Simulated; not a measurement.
Reactions of C2H8BFSi, SMILES `B[SiH](C)CF`.

Calculated with an electronic-structure code (gas phase, PBE0-D4/def2-TZVP geometries, no zero-point term in ΔE). CCSD(T)/CBS adds triple-zeta CCSD(T) − MP2 to the extrapolated MP2 energy (def2 sets, frozen cores). This one scheme is used for every species. Each species was taken in one conformer, which may not be the lowest. Close contacts that the SMILES don't draw, and that count in the energies: Al···F 2.00 Å in `FC[S][AlH2]`.

Task: Order these by ΔE at CCSD(T)/CBS, lowest first. (Best estimate.)
A. `B[SiH](C)CF` + `CC#CC(F)F` → `B[SiH](C)C` + `FCC#CC(F)F`
B. `B[SiH](C)CF` + `[CH3][Al]([OH])[SH]` → `B[SiH](C)S` + `[CH3][Al]([OH])[CH2]F`
C. `B[SiH](C)CF` + `[AlH2][SH]` → `FC[S][AlH2]` + `B[SiH2]C`

Result: A (-0.05 eV), C (+0.24 eV), B (+0.64 eV).

Largest T1 diagnostic: 0.012, for `FCC#CC(F)F`.

Wall times of runs on species here: PBE0-D4/def2-TZVP vibrational analysis (8 runs), 32 s to 5.8 min each. They ran on 2 to 4 threads of various AMD EPYC and Arm Neoverse processors (where recorded). Some shared hosts; development build.
